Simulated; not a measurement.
Kinetic energies: the exact non-interacting value of the Kohn-Sham orbitals and orbital-free approximations, in hartree. Species: I2+ [Kr] 4d10 5s2 5p3; Kr [Kr]; Hg+ [Xe] 4f14 5d10 6s1; Cs [Xe] 6s1. All-electron calculation, non-relativistic Kohn-Sham, r2SCAN, spin-polarised, spherical densities, point nucleus; meta-GGA in the generalised Kohn-Sham scheme. Program: a radial shooting solver on a logarithmic mesh with Libxc functionals. Every spin shell is full or empty, so the densities are truly spherical. Functionals are evaluated on that one density, not self-consistently.

functional	I2+	Kr	Hg+	Cs
exact	6917.08	2752.25	18408.7	7554.02
Thomas-Fermi	6557.3	2591.0	17559	7164.2
von Weizsacker	2822.3	1276.1	6520.1	3044.3
TF + vW/9	6870.8	2732.8	18284	7502.4
TF + vW/5	7121.7	2846.3	18863	7773.0
LC94	6922.1	2753.8	18413	7558.3
APBEK	6925.6	2755.9	18418	7561.9
revAPBEK	6937.5	2761.8	18443	7574.6
Pearson	6855.0	2723.5	18255	7486.0
PG1	7937.2	3226.6	20694	8649.8
DePristo-Kress	6910.4	2750.7	18373	7545.2
Ernzerhof	6889.5	2742.2	18322	7522.2

Run times: 4 timed runs behind this took 0.15 to 0.24 s of wall time each, on one thread (processor not recorded).
